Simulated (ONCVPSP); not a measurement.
**Building the ONCV potential for Hf (Z = 72) (PBEsol, scalar-relativistic).**

hafnium, optimised norm-conserving Vanderbilt (ONCV), made with ONCVPSP 4.0.1 (PBEsol, scalar-relativistic). Core [Xe] 4f14, reference 5d2 6s1 6p1. Waves: 6s: rc 2.90 bohr, ncon 5, nbas 10, qcut 2.9 1/bohr, 3 projectors, debl 3.8 Ha; 6p: rc 4.00 bohr, ncon 3, nbas 6, qcut 1.9 1/bohr, 1 projector; 5d: rc 2.20 bohr, ncon 3, nbas 8, qcut 4.1 1/bohr, 2 projectors, debl 3 Ha. Local part: polynomial inside 2.15 bohr (lpopt 5, dvloc0 -1 Ha). Core correction: Teter function, fcfact 4.5, rcfact 1.1.

All-electron outer shells of the reference configuration (PBEsol, scalar-relativistic, ld1.x):

| shell | level (eV) | outermost node (bohr) | outermost maximum (bohr) |
| --- | --- | --- | --- |
| 5p | -37.07 | 0.60 | 1.16 |
| 4f | -18.34 | – | 0.45 |
| 6s | -6.03 | 1.36 | 2.85 |
| 5d | -3.91 | 0.67 | 1.67 |
| 6p | -2.06 | 1.65 | 3.95 |

(1) Does this generation succeed?

Results:

(1) No. ONCVPSP 4.0.1 stopped with "ERROR pspot: first pseudo wave function has node, program will stop": the optimised pseudo-wave of the first projector has a node, so the radial equation cannot be inverted for a potential. It happened in the s channel.

Timing: the ONCVPSP run behind this lasted 0.75 s of wall time on one thread (processor not recorded).
